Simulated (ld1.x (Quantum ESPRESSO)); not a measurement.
**Building the PAW potential for Pm (Z = 61) (LDA (PZ), fully relativistic).**

| Property | Result |
| --- | --- |
| Element | promethium (Pm) |
| Generator | ld1.x (Quantum ESPRESSO) 7.5 |
| Type | PAW |
| Functional | LDA (PZ) |
| Relativity | fully relativistic |
| Frozen core | [Xe] 4f4 |
| Valence charge | 3 |
| Reference configuration | 5d1 6s1.5 6p0.5 |
| Partial waves | 6s (bound): rcut 2.35, rcutus 3.10 bohr; 6s channel at 2.35 Ry: rcut 2.35, rcutus 3.10 bohr; 6p (bound): rcut 3.05, rcutus 3.55 bohr; 6p channel at 1.15 Ry: rcut 3.05, rcutus 3.55 bohr; 5d (bound): rcut 2.95, rcutus 3.80 bohr; 5d channel at 2 Ry: rcut 2.95, rcutus 3.80 bohr |
| Local potential | all-electron potential smoothed inside 2.95 bohr (lloc = -1) |
| Core correction | Bessel-smoothed model core inside 1.65 bohr |
| Augmentation charge | BESSEL, radius 2.05 bohr |

Open shells are filled in proportion to 2j + 1 (rel_dist='average').

All-electron outer shells of the reference configuration (LDA (PZ), scalar-relativistic, ld1.x):

| shell | level (eV) | outermost node (bohr) | outermost maximum (bohr) |
| --- | --- | --- | --- |
| 5p | -26.05 | 0.75 | 1.44 |
| 4f | -8.32 | – | 0.62 |
| 6s | -4.45 | 1.70 | 3.45 |
| 5d | -3.49 | 0.85 | 2.04 |
| 6p | -1.70 | 2.02 | 4.66 |

(1) Does this generation succeed?

## Answers

(1) No. ld1.x (Quantum ESPRESSO) 7.5 stopped with "new_paw_hamiltonian: negative rho": the spherical valence density built from the smooth waves and the augmentation charge turned negative at some radius.

The run behind this lasted 0.21 s of wall time on one thread (processor not recorded).
